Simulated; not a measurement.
Spin polarisation of the 6s1 shell in the mercury ion Hg+. Start: [Xe] 4f14 5d10 6s(up 0.5, down 0.5); electrons of 6s are moved from spin down to spin up, other shells keep equal spins. Method: scalar-relativistic Kohn-Sham, PBE, spin-polarised, spherical densities, point nucleus; computed with a radial shooting solver on a logarithmic mesh with Libxc functionals. Estimate the energy gained and the exchange splitting at a moment of 1 Bohr magnetons.

Answer. At moment 1 the spin-polarisation energy is -0.206 eV and the 6s exchange splitting 0.830 eV, that is 0.830 eV per Bohr magneton; E = -I m^2/4 would give I = 0.826 eV.

Time and hardware: two timed runs behind this needed 0.41 s of wall time each, on one thread (processor not recorded).
